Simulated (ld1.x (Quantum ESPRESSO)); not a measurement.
PBE PAW dataset for Np (Z = 93), scalar-relativistic all-electron reference.

The input file (ld1.x (Quantum ESPRESSO) 7.5):

```
&input
   title='Np', zed=93., rel=1, dft='PBE', iswitch=3,
   config='[Rn] 5f4 6d2 7s1 7p0',
   nld=4, rlderiv=3.65, eminld=-6.0, emaxld=5.0, deld=0.02
 /
 &inputp
   pseudotype=3, lpaw=.true., tm=.true., lloc=-2, rcloc=1.35,
   nlcc=.false.,
   which_augfun='BESSEL', rmatch_augfun=1.00,
   file_pseudopw='Np.UPF', file_wfcaegen='ae.wfc', file_wfcncgen='nc.wfc', file_beta='beta', file_chi='chi', file_wfcusgen='us.wfc'
 /
8
6S  1  0   2.00   0.00  2.00  2.15  0.0
7S  2  0   1.00   0.00  2.00  2.15  0.0
6P  2  1   6.00   0.00  2.55  3.35  0.0
7P  3  1   0.00   0.00  2.55  3.35  0.0
6D  3  2   2.00   0.00  2.60  3.05  0.0
6D  3  2   0.00   3.80  2.60  3.05  0.0
5F  4  3   4.00   0.00  1.40  1.60  0.0
5F  4  3   0.00   4.55  1.40  1.60  0.0
 &test
   configts(1)='5f4 6s2 6p6 6d2 7s1 7p0'
 /
```

Command:

```bash
ld1.x < Np.in > Np.out
```

Resulting log (shortened: banner, matrices, multipoles, cross overlaps and the repeated all-electron block are left out):

```
Program LD1 v.7.5
     --------------------------- All-electron run ----------------------------

     Np
     scalar relativistic calculation

     atomic number is 93.00
     dft =PBE   lsd =0 sic =0 latt =0  beta=0.20 tr2=1.0E-14
     Exchange-correlation= PBE
                           (   1   4   3   4   0   0   0)
     mesh =1293 r(mesh) = 101.23054 a.u. xmin = -7.00 dx = 0.01250
     1 Ry =  13.60569312 eV, c = 137.03599908

     n l     nl                  e(Ry)          e(Ha)          e(eV)
     1 0     1S 1( 2.00)     -8763.2037     -4381.6018   -119229.4600
     2 0     2S 1( 2.00)     -1645.2861      -822.6431    -22385.2579
     2 1     2P 1( 6.00)     -1360.5343      -680.2671    -18511.0118
     3 0     3S 1( 2.00)      -416.9137      -208.4569     -5672.4000
     3 1     3P 1( 6.00)      -338.1318      -169.0659     -4600.5170
     4 0     4S 1( 2.00)      -106.9687       -53.4844     -1455.3840
     4 1     4P 1( 6.00)       -81.2626       -40.6313     -1105.6342
     3 2     3D 1(10.00)      -271.2150      -135.6075     -3690.0677
     5 0     5S 1( 2.00)       -23.9034       -11.9517      -325.2221
     5 1     5P 1( 6.00)       -15.9183        -7.9591      -216.5789
     4 2     4D 1(10.00)       -55.8748       -27.9374      -760.2159
     6 0     6S 1( 2.00)        -3.6092        -1.8046       -49.1054
     5 2     5D 1(10.00)        -7.6331        -3.8166      -103.8537
     4 3     4F 1(14.00)       -29.1088       -14.5544      -396.0460
     6 1     6P 1( 6.00)        -1.7067        -0.8534       -23.2210
     5 3     5F 1( 4.00)        -0.2555        -0.1278        -3.4766
     6 2     6D 1( 2.00)        -0.1340        -0.0670        -1.8225
     7 0     7S 1( 1.00)        -0.2935        -0.1468        -3.9934
     7 1     7P 1( 0.00)        -0.0757        -0.0379        -1.0304

     final scf error:  5.9E-16 reached in  36 iterations

     Etot =  -57534.501773 Ry,  -28767.250886 Ha, -782796.775105 eV

     Ekin =   68082.456077 Ry,   34041.228038 Ha,  926309.004439 eV
     Encl = -146025.253638 Ry,  -73012.626819 Ha,-1986774.789208 eV
     Eh   =   21370.703170 Ry,   10685.351585 Ha,  290763.229159 eV
     Exc  =    -962.407382 Ry,    -481.203691 Ha,  -13094.219495 eV

     normalization and overlap integrals

     s(1S/1S) =  1.000000  <r> =   0.0134  <r2> =    0.0003  r(max) =   0.0080
     s(2S/2S) =  1.000000  <r> =   0.0563  <r2> =    0.0038  r(max) =   0.0476
     s(2P/2P) =  1.000000  <r> =   0.0527  <r2> =    0.0034  r(max) =   0.0410
     s(3S/3S) =  1.000000  <r> =   0.1454  <r2> =    0.0242  r(max) =   0.1343
     s(3P/3P) =  1.000000  <r> =   0.1500  <r2> =    0.0261  r(max) =   0.1377
     s(4S/4S) =  1.000000  <r> =   0.3145  <r2> =    0.1116  r(max) =   0.2989
     s(4P/4P) =  1.000000  <r> =   0.3394  <r2> =    0.1307  r(max) =   0.3222
     s(3D/3D) =  1.000000  <r> =   0.1365  <r2> =    0.0218  r(max) =   0.1127
     s(5S/5S) =  1.000000  <r> =   0.6525  <r2> =    0.4757  r(max) =   0.6172
     s(5P/5P) =  1.000000  <r> =   0.7354  <r2> =    0.6066  r(max) =   0.6907
     s(4D/4D) =  1.000000  <r> =   0.3520  <r2> =    0.1425  r(max) =   0.3222
     s(6S/6S) =  1.000000  <r> =   1.4372  <r2> =    2.3078  r(max) =   1.3230
     s(5D/5D) =  1.000000  <r> =   0.8613  <r2> =    0.8422  r(max) =   0.7826
     s(4F/4F) =  1.000000  <r> =   0.3473  <r2> =    0.1411  r(max) =   0.2808
     s(6P/6P) =  1.000000  <r> =   1.7869  <r2> =    3.5994  r(max) =   1.5760
     s(5F/5F) =  1.000000  <r> =   1.4238  <r2> =    2.5728  r(max) =   1.0176
     s(6D/6D) =  1.000000  <r> =   3.4083  <r2> =   14.2639  r(max) =   2.4107
     s(7S/7S) =  1.000000  <r> =   4.0875  <r2> =   18.9793  r(max) =   3.4639
     s(7P/7P) =  1.000000  <r> =   6.3954  <r2> =   47.3186  r(max) =   5.1034

     ------------------------ End of All-electron run ------------------------

     --------------------- Generating PAW atomic setup --------------------

      Generating local potential from pseudized AE potential:
      Matching radius rcloc =   1.3500
      Enforcing V''(0)=0 (lloc=-2)

      Local pseudo, rcloc= 1.340 Estimated cut-off energy=    17.71 Ry

      Computing core charge for PAW:

       r > 1.08 : true rho core
       r < 1.08 : rho core = a sin(br)/r    a=  24.49  b=   2.47

      Integrated core pseudo-charge :  14.04
      Wfc-us  6S rcutus= 2.154  Estimated cut-off energy=    11.82 Ry
      Wfc-us  7S rcutus= 2.154  Estimated cut-off energy=    23.22 Ry
      Wfc-us  6P rcutus= 3.378  Estimated cut-off energy=     7.78 Ry
      Wfc-us  7P rcutus= 3.378  Estimated cut-off energy=    14.52 Ry
      Wfc-us  6D rcutus= 3.057  Estimated cut-off energy=    12.13 Ry
      Wfc-us  6D rcutus= 3.057  Estimated cut-off energy=    12.60 Ry
      Wfc-us  5F rcutus= 1.596  Estimated cut-off energy=    61.80 Ry
      Wfc-us  5F rcutus= 1.596  Estimated cut-off energy=   106.13 Ry

     Required augmentation: BESSEL   radius:    1.000000
     Suggested rho cutoff for augmentation: 153.09 Ry

     Estimated PAW energy =-1062.267669 Ryd

     ------------------- End of pseudopotential generation -------------------

     Computing logarithmic derivative in   3.66442
     Computing logarithmic derivative in   3.66442
     Computing the partial wave expansion
     R is outside the sphere for l=    0 j= 0.00
     R is outside the sphere for l=    0 j= 0.00
     R is outside the sphere for l=    1 j= 0.00
     R is outside the sphere for l=    1 j= 0.00
     R is outside the sphere for l=    2 j= 0.00
     R is outside the sphere for l=    2 j= 0.00
     R is outside the sphere for l=    3 j= 0.00
     R is outside the sphere for l=    3 j= 0.00

     ---------------------- Testing the pseudopotential ----------------------

     Np
     scalar relativistic calculation

     atomic number is 93.00   valence charge is 15.00
     dft = SLA  PW   PBX  PBC   lsd =0 sic =0 latt =0  beta=0.20 tr2=1.0E-14
     mesh =1293 r(mesh) = 101.23054 xmin = -7.00 dx = 0.01250

     n l     nl             e AE (Ry)        e PS (Ry)    De AE-PS (Ry)
     4 3     5F   1( 4.00)       -0.25552       -0.25553        0.00001
     1 0     6S   1( 2.00)       -3.60918       -3.60924        0.00006
     2 1     6P   1( 6.00)       -1.70671       -1.70670       -0.00001
     3 2     6D   1( 2.00)       -0.13395       -0.13395       -0.00000
     2 0     7S   1( 1.00)       -0.29351       -0.29351       -0.00000
     3 1     7P   1( 0.00)       -0.07573       -0.07576        0.00003

     eps = 9.5E-15  iter = 15

     Etot =  -57534.501773 Ry,  -28767.250886 Ha, -782796.775105 eV
     Etotps = -1062.267654 Ry,    -531.133827 Ha,  -14452.887719 eV

     Ekin =     249.727265 Ry,     124.863633 Ha,    3397.712532 eV
     Encl =    -455.742037 Ry,    -227.871019 Ha,   -6200.686301 eV
     Ehrt =     106.154442 Ry,      53.077221 Ha,    1444.304756 eV
     Ecxc =    -962.407324 Ry,    -481.203662 Ha,  -13094.218706 eV

     ---------------------- End of pseudopotential test ----------------------
```

The ghost test of this file was not conclusive. Its overlap operator is not positive definite in a basis up to 400 Ry (lowest eigenvalue p -0.50), so the file is unfit for use: the generalised eigenproblem breaks down once the basis is large enough, and its test numbers describe a broken file.

Generation and configuration tests took about 2.2 s on one core of a shared server CPU.

Transferability test of the new file with ld1.x, input:

```
&input
   title='Np', zed=93., rel=1, dft='PBE', iswitch=2,
   config='[Rn] 5f4 6d2 7s1 7p0'
 /
 &test
   file_pseudo='Np.UPF', nconf=8,
   configts(1)='5f4 6s2 6p6 6d2 7s1 7p0',
   configts(2)='5f4 6s2 6p6 6d1 7s2 7p0',
   configts(3)='5f4 6s2 6p6 6d1 7s1 7p0',
   configts(4)='5f4 6s2 6p6 6d1 7s0 7p0',
   configts(5)='5f3 6s2 6p6 6d2 7s1 7p0',
   configts(6)='5f4 6s2 6p6 6d1 7s1.5 7p0',
   configts(7)='5f5 6s2 6p6 6d1 7s0 7p0',
   configts(8)='5f4 6s2 6p5 6d1 7s2 7p0'
 /
```

```bash
ld1.x < Np.test.in > Np.test.out
```

Pseudopotential blocks of its output, shortened (energy terms left out; the distinct warnings before each block abridged to one line each):

```
     ---------------------- Testing the pseudopotential ----------------------

     n l     nl             e AE (Ry)        e PS (Ry)    De AE-PS (Ry)
     4 3     5F   1( 4.00)       -0.25552       -0.25553        0.00001
     1 0     6S   1( 2.00)       -3.60918       -3.60924        0.00006
     2 1     6P   1( 6.00)       -1.70671       -1.70670       -0.00001
     3 2     6D   1( 2.00)       -0.13395       -0.13395       -0.00000
     2 0     7S   1( 1.00)       -0.29351       -0.29351       -0.00000
     3 1     7P   1( 0.00)       -0.07573       -0.07576        0.00003

     eps = 8.1E-15  iter = 15

     Etot =  -57534.501773 Ry,  -28767.250886 Ha, -782796.775104 eV
     Etotps = -1062.267655 Ry,    -531.133827 Ha,  -14452.887722 eV

     ---------------------- End of pseudopotential test ----------------------

          Warning: n=2, l=1 expected 0 nodes, found 1
     ---------------------- Testing the pseudopotential ----------------------

     n l     nl             e AE (Ry)        e PS (Ry)    De AE-PS (Ry)
     4 3     5F   1( 4.00)       -0.31396       -0.32256        0.00860  !
     1 0     6S   1( 2.00)       -3.67169       -3.67619        0.00450
     2 1     6P   1( 6.00)       -1.76339       -1.77025        0.00686  !
     3 2     6D   1( 1.00)       -0.16632       -0.16720        0.00089
     2 0     7S   1( 2.00)       -0.31634       -0.31616       -0.00018
     3 1     7P   1( 0.00)       -0.08357       -0.08188       -0.00169

     eps = 1.4E-15  iter = 28

     Etot =  -57534.656645 Ry,  -28767.328322 Ha, -782798.882248 eV
     Etotps = -1062.422239 Ry,    -531.211119 Ha,  -14454.990950 eV
     dEtot_ae =      -0.154872 Ry
     dEtot_ps =      -0.154584 Ry,   Delta E=      -0.000288 Ry

     ---------------------- End of pseudopotential test ----------------------

          ---------------------- Testing the pseudopotential ----------------------

     n l     nl             e AE (Ry)        e PS (Ry)    De AE-PS (Ry)
     4 3     5F   1( 4.00)       -0.76562       -0.77409        0.00847  !
     1 0     6S   1( 2.00)       -4.12581       -4.13021        0.00440
     2 1     6P   1( 6.00)       -2.21714       -2.22375        0.00661  !
     3 2     6D   1( 1.00)       -0.58028       -0.58165        0.00136
     2 0     7S   1( 1.00)       -0.69420       -0.69414       -0.00006
     3 1     7P   1( 0.00)       -0.39521       -0.39834        0.00314

     eps = 8.5E-15  iter = 17

     Etot =  -57534.155638 Ry,  -28767.077819 Ha, -782792.065701 eV
     Etotps = -1061.921039 Ry,    -530.960519 Ha,  -14448.171773 eV
     dEtot_ae =       0.346135 Ry
     dEtot_ps =       0.346616 Ry,   Delta E=      -0.000481 Ry

     ---------------------- End of pseudopotential test ----------------------

          ---------------------- Testing the pseudopotential ----------------------

     n l     nl             e AE (Ry)        e PS (Ry)    De AE-PS (Ry)
     4 3     5F   1( 4.00)       -1.28664       -1.29977        0.01313  !
     1 0     6S   1( 2.00)       -4.65089       -4.65771        0.00681  !
     2 1     6P   1( 6.00)       -2.73816       -2.74765        0.00949  !
     3 2     6D   1( 1.00)       -1.05191       -1.05473        0.00282
     2 0     7S   1( 0.00)       -1.11490       -1.11522        0.00032
     3 1     7P   1( 0.00)       -0.75201       -0.77791        0.02590  !

     eps = 1.0E-15  iter = 21

     Etot =  -57533.254965 Ry,  -28766.627482 Ha, -782779.811416 eV
     Etotps = -1061.019872 Ry,    -530.509936 Ha,  -14435.910780 eV
     dEtot_ae =       1.246808 Ry
     dEtot_ps =       1.247782 Ry,   Delta E=      -0.000974 Ry

     ---------------------- End of pseudopotential test ----------------------
```

The test run then stopped with an error in new_paw_hamiltonian: “negative rho”.
